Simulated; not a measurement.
Series: 14-atom H-ended SiGe nanodots. All species are isolated molecules in the gas phase. Each species was relaxed from one start; no search for lower structures was made at this level. All members: neutral, multiplicity 1. Level: PBE-D3(BJ)/def2-SVP.  The sites of the replaced atoms aren't shown; other arrangements give other values. The removal energy is E(N − 1 electrons) − E(N electrons) at the parent's geometry; ε(HOMO) is measured against the vacuum level.

| species | −ε(HOMO) (eV) | vertical ionisation energy (Delta-SCF) (eV) |
|---|---|---|
| Ge14H20 nanodot | 6.09 | 7.68 |
| Si2Ge12H20 nanodot, form with Ge on one chosen set of sites | 6.11 | 7.72 |
| Si4Ge10H20 nanodot, form with Ge on one chosen set of sites | 6.16 | 7.77 |
| Si8Ge6H20 nanodot, form with Ge on one chosen set of sites | 6.23 | 7.85 |
| Si12Ge2H20 nanodot, form with Ge on one chosen set of sites | 6.29 | 7.94 |
| Si14H20 nanodot | 6.34 | withheld |

### Question
Fit vertical ionisation energy (Delta-SCF) = a + b·x to the 5 complete rows by least squares, with x = −ε(HOMO) in eV. Give a, b and the rms residual, and predict the withheld value.

### Answer
Means of the 5 rows: x̄ = 6.176, ȳ = 7.792 eV. Σ(x − x̄)² = 0.02792 and Σ(x − x̄)(y − ȳ) = 0.03474, so b = 1.244 and a = ȳ − b·x̄ = 0.109 eV. The rms residual is 0.007 eV. At x = 6.34 the line gives 8.00 eV, outside the range of the fitted rows. The run for Si14H20 nanodot gave 7.99 eV, so the line is off by 0.01 eV, within twice the rms residual.

Codes: unnamed code.
